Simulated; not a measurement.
Pa IV, configuration [Rn] 5f1 6d1 (not the ground configuration).

Calculated with a radial shooting solver on a logarithmic mesh with Libxc functionals: scalar-relativistic Kohn-Sham, PBE, spin-unpolarised, spherical densities, finite nucleus; Fermi nuclear charge, rms radius 5.7848 fm.

Energy parts (hartree):
part                       energy
total                 -27188.7912
kinetic                31791.8772
electron-nucleus      -68575.4026
Hartree                10056.3458
exchange-correlation    -461.6117

Orbitals (lengths in bohr, moments of r in powers of bohr):
| orbital | occ. | eigenvalue (hartree) | <r^2> |
|---|---|---|---|
| 1s | 2 | -4149.438 | 0.0002702 |
| 2s | 2 | -773.5124 | 0.004041 |
| 2p | 6 | -645.6458 | 0.003591 |
| 3s | 2 | -195.3161 | 0.02588 |
| 3p | 6 | -159.6950 | 0.02762 |
| 3d | 10 | -128.1507 | 0.02299 |
| 4s | 2 | -50.14629 | 0.1199 |
| 4p | 6 | -38.49680 | 0.1395 |
| 4d | 10 | -26.55628 | 0.1526 |
| 4f | 14 | -13.83602 | 0.1538 |
| 5s | 2 | -11.81867 | 0.5195 |
| 5p | 6 | -8.23966 | 0.6598 |
| 5d | 10 | -4.41343 | 0.9252 |
| 6s | 2 | -2.60546 | 2.463 |
| 6p | 6 | -1.71535 | 3.591 |
| 5f | 1 | -1.01566 | 2.418 |
| 6d | 1 | -0.85693 | 7.173 |

The highest occupied level is 6d at -23.318 eV. The electron density at the nucleus is 6.246e+06 e/bohr^3 (large components only). Summed over all electrons, <r^2> = 55.55 bohr^2, which gives a Langevin (diamagnetic) susceptibility term of -44 x 10^-6 cm^3/mol.

Timing: the run behind this took 0.14 s on one thread (processor not recorded).
